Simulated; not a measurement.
Species: Nd XXX. Configuration: [Ar] 3d10 4s2 4p0.5 4f0.5 (fractional occupations, a model configuration). Method: Dirac Kohn-Sham, AM05, spin-unpolarised, spherical densities, finite nucleus; open shells fill j = l - 1/2 first; Fermi nuclear charge, rms radius 4.9123 fm; computed with a radial shooting solver on a logarithmic mesh with Libxc functionals.

Radial electron density D(r) = 4 pi r^2 rho(r):

```
   r/bohr * D(r) (the largest magnitude, 103, reaches the edge; | marks zero)
 0.002501 |      *
  0.00282 |        *
 0.003179 |          *
 0.003585 |            *
 0.004042 |              *
 0.004557 |                *
 0.005179 |                   *
 0.005839 |                      *
 0.006584 |                         *
 0.007423 |                            *
  0.00837 |                                *
 0.009437 |                                   *
  0.01073 |                                     *
  0.01209 |                                        *
  0.01363 |                                         *
  0.01537 |                                          *
  0.01733 |                                          *
   0.0197 |                                         *
  0.02221 |                                        *
  0.02504 |                                       *
  0.02824 |                                     *
  0.03184 |                                     *
   0.0359 |                                     *
   0.0408 |                                       *
    0.046 |                                          *
  0.05186 |                                              *
  0.05848 |                                                  *
  0.06593 |                                                     *
  0.07434 |                                                      *
  0.08449 |                                                    *
  0.09526 |                                                *
   0.1074 |                                           *
   0.1211 |                                        *
   0.1365 |                                      *
   0.1552 |                                       *
    0.175 |                                          *
   0.1973 |                                            *
   0.2224 |                                            *
   0.2508 |                                        *
   0.2828 |                                 *
   0.3214 |                        *
   0.3624 |                *
   0.4086 |          *
   0.4606 |       *
   0.5194 |     *
   0.5856 |   *
   0.6656 |  *
   0.7504 | *
   0.8461 |*
    0.954 *
    1.076 *
    1.213 *
    1.378 *
    1.554 *
```

D(r) has 3 maxima, at r = 0.0164, 0.0726, 0.209 bohr, and minima at 0.0324, 0.139 bohr, inside which lie 2.04, 11.24 electrons.

The run behind this took 0.09 s of wall time on one thread of Arm Neoverse V2. The host was shared with other jobs, which can slow a run.
